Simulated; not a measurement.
Values are calculated unless marked as measured or tabulated.
Sg III, configuration [Rn] 5f14 6d3 7s1 (the NIST ground configuration).

Code: a radial shooting solver on a logarithmic mesh with Libxc functionals. Model: scalar-relativistic Kohn-Sham, exchange-only LDA, spin-polarised, spherical densities, point nucleus; open shells are filled with parallel spins first (spin-orbit coupling, left out, can overturn this in heavy ions).

Energy parts (hartree):
part                    energy
total              -40502.4116
kinetic             51855.5609
electron-nucleus  -106377.3457
Hartree             14603.4721
exchange             -584.0990

Orbitals (lengths in bohr, moments of r in powers of bohr; r(max) is where P^2 peaks; r(90%) holds 90 % of the orbital's charge):
1s up: occ. 1; eigenvalue (hartree) -6116.101; r(max) 0.006031; r(90%) 0.0204; <r^2> 0.0001688
1s down: occ. 1; eigenvalue (hartree) -6116.101; r(max) 0.006031; r(90%) 0.0204; <r^2> 0.0001688
2s up: occ. 1; eigenvalue (hartree) -1212.861; r(max) 0.03798; r(90%) 0.0716; <r^2> 0.002476
2s down: occ. 1; eigenvalue (hartree) -1212.859; r(max) 0.03798; r(90%) 0.0716; <r^2> 0.002476
2p up: occ. 3; eigenvalue (hartree) -941.0934; r(max) 0.03434; r(90%) 0.0734; <r^2> 0.002456
2p down: occ. 3; eigenvalue (hartree) -941.0910; r(max) 0.03434; r(90%) 0.0734; <r^2> 0.002456
3s up: occ. 1; eigenvalue (hartree) -320.0243; r(max) 0.1091; r(90%) 0.174; <r^2> 0.01601
3s down: occ. 1; eigenvalue (hartree) -320.0232; r(max) 0.1091; r(90%) 0.174; <r^2> 0.01601
3p up: occ. 3; eigenvalue (hartree) -246.9982; r(max) 0.1162; r(90%) 0.189; <r^2> 0.01855
3p down: occ. 3; eigenvalue (hartree) -246.9972; r(max) 0.1162; r(90%) 0.189; <r^2> 0.01855
3d up: occ. 5; eigenvalue (hartree) -198.2521; r(max) 0.09577; r(90%) 0.179; <r^2> 0.01570
3d down: occ. 5; eigenvalue (hartree) -198.2504; r(max) 0.09577; r(90%) 0.179; <r^2> 0.01570
4s up: occ. 1; eigenvalue (hartree) -88.68986; r(max) 0.2419; r(90%) 0.361; <r^2> 0.07200
4s down: occ. 1; eigenvalue (hartree) -88.68762; r(max) 0.2419; r(90%) 0.361; <r^2> 0.07200
4p up: occ. 3; eigenvalue (hartree) -65.04942; r(max) 0.2669; r(90%) 0.403; <r^2> 0.08888
4p down: occ. 3; eigenvalue (hartree) -65.04716; r(max) 0.2669; r(90%) 0.403; <r^2> 0.08887
4d up: occ. 5; eigenvalue (hartree) -46.48763; r(max) 0.2694; r(90%) 0.425; <r^2> 0.09582
4d down: occ. 5; eigenvalue (hartree) -46.48506; r(max) 0.2694; r(90%) 0.425; <r^2> 0.09582
4f up: occ. 7; eigenvalue (hartree) -28.44876; r(max) 0.2282; r(90%) 0.422; <r^2> 0.08828
4f down: occ. 7; eigenvalue (hartree) -28.44643; r(max) 0.2282; r(90%) 0.422; <r^2> 0.08827
5s up: occ. 1; eigenvalue (hartree) -22.00131; r(max) 0.4860; r(90%) 0.710; <r^2> 0.2844
5s down: occ. 1; eigenvalue (hartree) -21.99667; r(max) 0.4860; r(90%) 0.710; <r^2> 0.2844
5p up: occ. 3; eigenvalue (hartree) -14.26270; r(max) 0.5515; r(90%) 0.822; <r^2> 0.3768
5p down: occ. 3; eigenvalue (hartree) -14.25825; r(max) 0.5516; r(90%) 0.821; <r^2> 0.3767
5d up: occ. 5; eigenvalue (hartree) -7.69906; r(max) 0.6105; r(90%) 0.958; <r^2> 0.4972
5d down: occ. 5; eigenvalue (hartree) -7.69355; r(max) 0.6105; r(90%) 0.957; <r^2> 0.4966
5f up: occ. 7; eigenvalue (hartree) -1.70564; r(max) 0.7045; r(90%) 1.34; <r^2> 0.8920
5f down: occ. 7; eigenvalue (hartree) -1.68819; r(max) 0.7037; r(90%) 1.32; <r^2> 0.8718
6s up: occ. 1; eigenvalue (hartree) -3.98693; r(max) 0.9956; r(90%) 1.53; <r^2> 1.300
6s down: occ. 1; eigenvalue (hartree) -3.95502; r(max) 0.9935; r(90%) 1.52; <r^2> 1.284
6p up: occ. 3; eigenvalue (hartree) -2.12255; r(max) 1.221; r(90%) 1.97; <r^2> 2.113
6p down: occ. 3; eigenvalue (hartree) -2.05673; r(max) 1.212; r(90%) 1.94; <r^2> 2.050
6d up: occ. 3; eigenvalue (hartree) -0.74686; r(max) 1.706; r(90%) 3.13; <r^2> 4.969
6d down: occ. 0; eigenvalue (hartree) -0.62436; r(max) 1.656; r(90%) 3.08; <r^2> 4.793
6f up: occ. 0; eigenvalue (hartree) -0.17027; r(max) 4.643; r(90%) 8.63; <r^2> 36.83
6f down: occ. 0; eigenvalue (hartree) -0.12955; r(max) 7.392; r(90%) 12.3; <r^2> 78.06
7s up: occ. 1; eigenvalue (hartree) -0.81979; r(max) 2.380; r(90%) 3.76; <r^2> 7.778
7s down: occ. 0; eigenvalue (hartree) -0.67520; r(max) 2.358; r(90%) 3.87; <r^2> 8.058
7p up: occ. 0; eigenvalue (hartree) -0.49243; r(max) 3.169; r(90%) 5.02; <r^2> 13.77
7p down: occ. 0; eigenvalue (hartree) -0.37504; r(max) 3.318; r(90%) 5.63; <r^2> 16.72

The highest occupied level is 6d up at -20.323 eV. For comparison, the ionisation energy in NIST's Atomic Spectra Database is 25.8 eV (semi-empirical). In exact Kohn-Sham theory the highest level is minus the ionisation energy, but local and semilocal functionals leave it too shallow, through self-interaction and a potential that decays too fast; potentials with the right tail come closer. Summed over all electrons, <r^2> = 61.10 bohr^2, which gives a Langevin (diamagnetic) susceptibility term of -48.4 x 10^-6 cm^3/mol. Spin moment in Bohr magnetons: 4.

The run behind this needed 0.44 s of wall time on one thread (processor not recorded).
